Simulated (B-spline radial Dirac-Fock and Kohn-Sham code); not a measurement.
X-ray scattering factor of Mn⁵⁺

System: manganese as Mn⁵⁺, [Ar] 3d2, inside a Watson sphere of charge -5 and radius 3 Å (a model of the Madelung potential; inside it an electron's potential energy is raised by 24.0 eV).

Model: relativistic Hartree-Fock (Dirac-Fock) wave functions, averaged over the configuration. Program: a radial finite-basis atomic code. f₀ is the Fourier transform of the spherical electron density, S the Waller-Hartree incoherent function, and s = sin θ/λ. The electron scattering factor follows from the Mott-Bethe formula f_e = 0.023934 Å⁻¹·(Z − f₀)/s².

```tsv
s (Å⁻¹)	f₀	S	f_e (Å)
0	20.000	0.000	–
0.05	19.831	0.180	49.484
0.1	19.340	0.696	13.547
0.15	18.569	1.479	6.841
0.2	17.580	2.438	4.440
0.25	16.448	3.485	3.275
0.3	15.247	4.544	2.594
0.35	14.043	5.566	2.141
0.4	12.888	6.523	1.812
0.45	11.820	7.404	1.558
0.5	10.863	8.207	1.353
0.6	9.307	9.593	1.043
0.7	8.187	10.719	0.821
0.8	7.398	11.632	0.658
0.9	6.824	12.384	0.537
1	6.372	13.023	0.446
1.1	5.978	13.586	0.376
1.2	5.607	14.095	0.322
1.4	4.881	14.994	0.246
1.6	4.178	15.755	0.195
1.8	3.537	16.387	0.159
2	2.989	16.899	0.132
2.5	2.049	17.780	0.088
3	1.567	18.311	0.062
3.5	1.319	18.675	0.046
4	1.170	18.955	0.036
5	0.955	19.361	0.023
6	0.769	19.621	0.016
```

f₀ starts at the number of electrons, 20, and has fallen to half at s ≈ 0.56 Å⁻¹. The sum of ⟨r²⟩ over the electrons is 9.233 bohr². For an ion f_e diverges as s goes to zero, because of the net charge.

Values without a named source are computed, but for edge energies of neutral atoms, which are taken from tables.
